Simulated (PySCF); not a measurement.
The same groups moved round the core (styrene silyl+vinyl). Isolated molecules, 0 K electronic values unless said otherwise. One relaxed conformer stands for each flexible species; it need not be the lowest. Strings in code marks are SMILES. All members: neutral, multiplicity 1. Level: B3LYP-D3(BJ)/def2-TZVP // B3LYP-D3(BJ)/def2-SVP (PySCF), beside PBE-D3(BJ)/def2-TZVP // B3LYP-D3(BJ)/def2-SVP (PySCF) at the same geometries. B3LYP has the VWN-RPA correlation part, as in Gaussian.  Orbital energies are measured against the vacuum level.

```json
[
 {"species": "`C=C/C=C/c1ccccc1[SiH3]` (C–C–C–C torsion 180°, C–C–C–C torsion -11°)", "LUMO, PBE (eV)": "-2.55", "LUMO, B3LYP-D3(BJ) (eV)": "-1.90"},
 {"species": "`C=C/C=C/c1cccc([SiH3])c1` (C–C–C–C torsion -180°, C–C–C–C torsion 1°)", "LUMO, PBE (eV)": "-2.50", "LUMO, B3LYP-D3(BJ) (eV)": "-1.85"},
 {"species": "`C=C/C([SiH3])=C\\c1ccccc1` (C–C–C–Si torsion -18°, C–C–C–C torsion 148°)", "LUMO, PBE (eV)": "-2.46", "LUMO, B3LYP-D3(BJ) (eV)": "-1.79"},
 {"species": "`C=C/C=C(\\[SiH3])c1ccccc1` (C–C–C–C torsion -178°, Si–C–C–C torsion -142°)", "LUMO, PBE (eV)": "-2.46", "LUMO, B3LYP-D3(BJ) (eV)": "-1.79"},
 {"species": "`C=CC(=C)c1cccc([SiH3])c1` (C–C–C–C torsion 171°, C–C–C–C torsion 126°)", "LUMO, PBE (eV)": "-2.04", "LUMO, B3LYP-D3(BJ) (eV)": "withheld"},
 {"species": "`C=CC(=C)c1ccccc1[SiH3]` (C–C–C–C torsion -176°, C–C–C–C torsion -110°)", "LUMO, PBE (eV)": "-2.03", "LUMO, B3LYP-D3(BJ) (eV)": "-1.30"}
]
```

Task: Fit y = a + b·x, y being the LUMO at the first level, to the 5 complete rows by least squares, with x = the PBE value in eV. Give a, b and the rms residual, and predict the withheld value.

Result: Means of the 5 rows: x̄ = -2.4, ȳ = -1.726 eV. Σ(x − x̄)² = 0.1766 and Σ(x − x̄)(y − ȳ) = 0.2038, so b = 1.154 and a = ȳ − b·x̄ = 1.044 eV. The rms residual is 0.005 eV. At x = -2.04 the line gives -1.31 eV. The run for `C=CC(=C)c1cccc([SiH3])c1` (C–C–C–C torsion 171°, C–C–C–C torsion 126°) gave -1.32 eV, so the line is off by 0.01 eV, within twice the rms residual.

Codes: PySCF.
